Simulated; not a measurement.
Isolated molecules relaxed with PBE0-D4/def2-TZVP; ΔE leaves out vibrations. CCSD(T)/CBS is the MP2 limit (def2-TZVPP, def2-QZVPP) plus CCSD(T) − MP2 in def2-TZVPP, frozen cores. This one scheme is used for every species. For Ge, Se outer-core shells are correlated without core-valence functions, which leaves a few kJ/mol of doubt a bond. Scalar relativity is left out up to krypton. Each species was taken in one conformer, which may not be the lowest.

`Cl[CH2][GeH2][SeH]` + `BC` → `B[CH2][GeH2][SeH]` + `CCl`  (formal exchange of groups at a Ge–C bond)

`Cl[CH2][GeH2][SeH]`:

```xyz
9

Cl   -2.337    0.769    0.034
C    -0.926    0.097    0.877
Ge    0.368   -0.640   -0.410
Se    1.246    1.065   -1.770
H    -0.473    0.895    1.464
H    -1.278   -0.684    1.552
H     1.511   -1.328    0.358
H    -0.355   -1.617   -1.345
H     2.244    1.443   -0.761
```

`BC`:

```xyz
7

B     0.478   -0.573   -0.465
C    -0.427    0.415    0.311
H     0.641   -1.695   -0.076
H     1.088   -0.218   -1.434
H    -1.217   -0.047    0.905
H     0.265    0.877    1.039
H    -0.828    1.240   -0.280
```

`B[CH2][GeH2][SeH]`:

```xyz
11

B     0.076   -0.939    1.466
C    -0.776    0.215    0.929
Ge    0.171    0.775   -0.720
Se    0.415   -1.152   -2.061
H    -0.149   -2.068    1.137
H     1.024   -0.719    2.164
H    -1.784   -0.040    0.594
H    -0.782    1.126    1.532
H     1.549    1.369   -0.385
H    -0.685    1.819   -1.458
H     0.942   -0.386   -3.198
```

`CCl`:

Cartesian coordinates in Å:
```
C -0.115 0.089 -0.010
Cl 1.281 -0.997 0.114
H -0.989 -0.497 -0.284
H 0.092 0.836 -0.773
H -0.270 0.569 0.954
```

```csv
species,CCSD(T)/CBS(def2) energy (Eh)
`Cl[CH2][GeH2][SeH]`,-4977.67497
`BC`,-65.83255
`B[CH2][GeH2][SeH]`,-4543.88584
`CCl`,-499.63220
```

(1) Work out ΔE.

Largest T1 diagnostic among the species: 0.010.

## Answers

(1) ΔE = (-4543.88584) + (-499.63220) − (-4977.67497) − (-65.83255) = -0.01052 Eh = -0.29 eV.

In def2-TZVPP, CCSD(T) changes the Hartree–Fock value by −0.04 eV (the triples alone add −0.01 eV) and MP2 changes it by −0.05 eV.

Wall times of runs on species here (5 to 11 atoms): PBE0-D4/def2-TZVPP single point (4 runs), 1.3 to 4.4 s each on 2 to 4 threads; MP2/def2-QZVPP single point (2 runs), 28 to 35 s each on 4 threads; PBE0-D4/def2-TZVP relaxation (4 runs), 6.5 to 69 s each on 2 to 4 threads; CCSD(T)/def2-TZVPP single point (4 runs), 3 s to 4.7 min each on 2 to 4 threads. They ran on Arm Neoverse V1 or Arm Neoverse V2 (where recorded). Some hosts were shared, and the program was a development build.
